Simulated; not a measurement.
C5H5N, triplet, geometry from GFN2-xTB (a higher spin typed on purpose: for a closed-shell molecule this is an excited state). Base run: the program with B3LYP/pcseg-1.

The program was given this input:
Input:
```yaml
crystal:
  periodic: [false, false, false]
  atoms:
    - {symbol: C, position_ang: [-0.45013487, 1.29434364, 0.01997493]}
    - {symbol: C, position_ang: [-1.34937161, 0.21931647, -0.16291149]}
    - {symbol: C, position_ang: [-0.87439970, -1.06105354, -0.17218574]}
    - {symbol: N, position_ang: [0.45309025, -1.27427717, -0.08256961]}
    - {symbol: C, position_ang: [1.34202258, -0.29564834, 0.17783372]}
    - {symbol: C, position_ang: [0.92185336, 1.00364688, 0.19576247]}
    - {symbol: H, position_ang: [-0.81614899, 2.29995551, 0.13865777]}
    - {symbol: H, position_ang: [-2.41012935, 0.37892522, -0.28096722]}
    - {symbol: H, position_ang: [-1.50864941, -1.92211236, -0.30191390]}
    - {symbol: H, position_ang: [2.37198155, -0.58199991, 0.31091895]}
    - {symbol: H, position_ang: [1.65149590, 1.78154108, 0.36044841]}
basis:
  gaussian:
    orbitals: pcseg-1.json
hamiltonian:
  xc: b3lyp
magnetization: {spin_polarized: true, initial_magnetization: 2}
```
The basis file holds pcseg-1 in the JSON format of the Basis Set Exchange.

The base run was repeated with changes; each row names its change, and settings that it needs were set with it.

```tsv
change	basis functions	E (Eh)	core-seconds (rough)
base	109	-248.09716	5
basis = STO-3G	…	…	1
basis = 3-21G	64	-246.76962	2
basis = 6-31G	64	-248.07332	3
basis = pc-1	109	-248.10135	5
basis = 6-31+G*	…	…	6
basis = def2-SVPD	…	…	9
basis = 6-311++G**	167	-248.20739	10
basis = aug-pcseg-1	183	-248.10669	10
basis = aug-cc-pVDZ	183	…	10
basis = cc-pVTZ	250	-248.22937	10
basis = def2-TZVPP	256	-248.23783	10
basis = def2-TZVPD	267	-248.23695	20
```

### Question
What belongs in the gaps?

### Answer

- basis = STO-3G, basis functions: 35
- basis = STO-3G, E (Eh): -245.03011
- basis = 6-31+G*, basis functions: 124
- basis = 6-31+G*, E (Eh): -248.14961
- basis = def2-SVPD, basis functions: 160
- basis = def2-SVPD, E (Eh): -247.97564
- basis = aug-cc-pVDZ, E (Eh): -248.17001

Totals compare only among sets that treat the same electrons; sets with core potentials leave the core out.
